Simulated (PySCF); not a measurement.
Magnetic shielding above rings: a mixed set.

NICS is the negative of the GIAO shielding at a point without a nucleus: at the ring centre (0) and 1 Å above and below it (1); zz is the component along the ring normal. Level: GIAO PBE0/pcSseg-1 (PySCF, non-relativistic, gas phase) on the PBE0-D3(BJ)/def2-SVP geometries, one conformer each. Spin–orbit coupling is left out although an atom past zinc is present. Atom numbers follow the mapped SMILES.

Question: Order these rings by mean NICS(1)zz, lowest (most negative) first (ppm).
A. ring C5–C6–C7–C8–C9–C10 in `[SiH3:1][C:2]#[C:3][SiH2:4][c:5]1[cH:6][cH:7][cH:8][cH:9][cH:10]1`
B. ring C4–C5–Si6–C7–C8 in `[O:1]=[CH:2][NH:3][C:4]1=[CH:5][SiH2:6][CH:7]=[CH:8]1`
C. ring C2–C3–C4–C8–Se9 in `[Cl:1][c:2]1[cH:3][c:4]2[s:5][cH:6][cH:7][c:8]2[se:9]1`
D. ring C3–C6–O7–C8–C9–Si10 in `[N:1]#[C:2][C:3]1([C:4]#[N:5])[CH2:6][O:7][CH2:8][CH2:9][SiH2:10]1`
E. ring C2–C3–C4–C6–C8–C9 in `[F:1][c:2]1[cH:3][c:4]([F:5])[c:6]([F:7])[cH:8][c:9]1[F:10]`

Answer: A (-28.5), E (-25.6), C (-16.7), B (0.4), D (2.2).

| SMILES | ring | NICS(0) | NICS(1) | NICS(1)zz | HOMA | rms pucker (Å) | ring atoms with four or more neighbours |
| --- | --- | --- | --- | --- | --- | --- | --- |
| [SiH3]C#C[SiH2]c1ccccc1 | 6-membered carbocycle; formal bonds all aromatic | -8.0 | -11.3 | -28.5 | 0.98 | 0.00 | 0 |
| Fc1cc(F)c(F)cc1F | 6-membered carbocycle; formal bonds all aromatic | -14.8 | -11.6 | -25.6 | 1.00 | 0.00 | 0 |
| Clc1cc2sccc2[se]1 | 5-membered ring with Se; formal bonds all aromatic | -10.8 | -8.7 | -16.7 | – | 0.00 | 0 |
| O=CNC1=C[SiH2]C=C1 | 5-membered ring with Si; formal bonds 2 double, 3 single | -1.1 | -2.1 | 0.4 | – | 0.00 | 1 |
| N#CC1(C#N)COCC[SiH2]1 | 6-membered ring with O and Si; formal bonds all single | -2.7 | -2.1 | 2.2 | – | 0.25 | 5 |

NICS(0) gives another order. The isotropic NICS(1) gives another order. HOMA uses Krygowski's 1993 parameters; it is left out where a ring has a four-coordinate atom, a triple bond, no multiple bond or a kind of bond without parameters. NICS(1) and NICS(1)zz are means over the two faces.

Run times: 5 timed runs behind this (PBE0/pcSseg-1 NMR shielding; inputs of 12 to 20 atoms) needed 19 to 95 s of wall time each (median 49 s), on one thread of Arm Neoverse N1 or Arm Neoverse V2 (where recorded). Some hosts were shared with other jobs.
